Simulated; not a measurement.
C2H7Si2, SMILES `C=C[SiH][SiH3]` radical, relaxed with UKS PBE-D4/def2-SVP from a rough embedded geometry. The force threshold is 0.03 eV/Å; the program also tests the step.

The species carries charge 0 and has multiplicity 2.

Start:

```xyz
11

C    -0.048    1.367   -1.878
C    -0.512    0.887   -0.793
Si   -0.439   -0.875   -0.307
Si    0.656   -1.136    1.718
H     0.507    0.788   -2.654
H    -0.088    2.477   -2.137
H    -1.034    1.558   -0.070
H    -1.884   -1.351   -0.135
H     2.076   -0.712    1.470
H     0.062   -0.391    2.759
H     0.705   -2.612    2.026
```

```csv
step,energy (eV),largest force (eV/Å),largest move (Å)
1,-17923.1104,4.677,0.000
2,-17923.4392,1.033,0.109
3,-17923.4971,0.293,0.183
4,-17923.5166,0.092,0.200
5,-17923.5350,0.052,0.200
6,-17923.5398,0.611,0.194
7,-17923.5606,0.387,0.135
8,-17923.5911,0.196,0.200
9,-17923.6099,0.258,0.191
10,-17923.6204,0.361,0.192
11,-17923.6292,0.504,0.193
12,-17923.6500,0.639,0.200
13 (rejected),-17923.6487,0.176,0.149
14,-17923.6623,0.207,0.075
15,-17923.6653,0.053,0.100
16,-17923.6658,0.095,0.048
17,-17923.6665,0.037,0.018
18,-17923.6666,0.044,0.031
19,-17923.6669,0.033,0.031
20,-17923.6672,0.012,0.015
```

End:

```xyz
11

C     0.201    1.466   -1.354
C    -0.918    0.747   -1.075
Si   -0.962   -0.820   -0.086
Si    0.821   -1.163    1.385
H     1.193    1.180   -0.963
H     0.170    2.371   -1.985
H    -1.875    1.086   -1.514
H    -2.330   -1.101    0.478
H     2.119   -1.026    0.631
H     0.844   -0.183    2.534
H     0.737   -2.557    1.948
```

It took 17 s on 4 threads of an Intel Xeon 6975P-C on a shared host, with 0.25 GiB of host memory at the peak.
